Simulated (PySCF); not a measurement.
Spectrum to structure. The calculation used TDDFT wB97X-D/def2-SVPD, vertical, gas phase, core orbitals frozen in the response in PySCF. Geometries: PBE0-D3(BJ)/def2-SVP, one conformer each.

```csv
state,ν̃ (cm⁻¹),f,"main configurations (H = HOMO, L = LUMO)"
S1,43100,0.0002,H→L (87%)
S2,48830,0.168,"H→L+3 (48%), H→L+2 (22%), H→L+1 (12%)"
S3,49390,0.057,"H→L+3 (33%), H→L+1 (32%), H→L+5 (12%)"
S4,51900,0.0074,"H→L+4 (64%), H→L+2 (20%)"
S5,52650,0.029,"H→L+2 (32%), H→L+1 (30%), H→L+4 (18%)"
S6,53330,0.015,"H→L+8 (49%), H-1→L+3 (28%)"
```

Task: Which candidate is it? All have the formula C5H9NOSi.
A. `[SiH3]Oc1n(C)ccc1`
B. `N#C[C@@H]1C[SiH2]CCO1`
C. `C[Si@@H]1CC[C@H](C#N)O1`
D. `C[C@]1(C#N)CC[SiH2]O1`
E. `CO[SiH2]n1cccc1`

Result: A. Its S1, at 5.34 eV, is the lowest among the candidates; the nearest of the others has S1 at 6.13 eV. S1 is HOMO→LUMO (87%). Löwdin shares by element: HOMO carbon 74% or more (atoms not listed hold the other 26%); LUMO silicon 36%, hydrogen 22% or more, oxygen 12% (atoms not listed hold the other 31%). At the same level the other candidates give, for their lowest levels:
- `C[Si@@H]1CC[C@H](C#N)O1`: 7.47 eV (f 0.001); 7.59 eV (f 0.004); 7.95 eV (f 0.004); 8.00 eV (f 0.001); 8.15 eV (f 0.027); HOMO -10.37, LUMO 1.86 eV
- `N#C[C@@H]1C[SiH2]CCO1`: 7.21 eV (f 0.003); 7.62 eV (f 0.004); 7.81 eV (f 0.008); 8.11 eV (f 0.002); 8.12 eV (f 0.002); HOMO -10.10, LUMO 1.72 eV
- `C[C@]1(C#N)CC[SiH2]O1`: 7.39 eV (f 0.003); 7.58 eV (f 0.000); 7.92 eV (f 0.026); 8.00 eV (f 0.001); 8.03 eV (f 0.009); HOMO -10.52, LUMO 1.63 eV
- `CO[SiH2]n1cccc1`: 6.13 eV (f 0.069); 6.35 eV (f 0.006); 6.52 eV (f 0.045); 6.81 eV (f 0.070); 7.21 eV (f 0.057); HOMO -8.11, LUMO 1.97 eV

Shape of the structure used: `[CH3:1][n:2]1[cH:3][cH:4][cH:5][c:6]1[O:7][SiH3:8]`: C5–C6–O7–Si8 1°.

Time and hardware: 5 timed runs behind this (TDDFT wB97X-D/def2-SVPD; inputs of 17 atoms) needed 81 s to 2.4 min of wall time each (median 1.8 min), on one thread (processor not recorded).
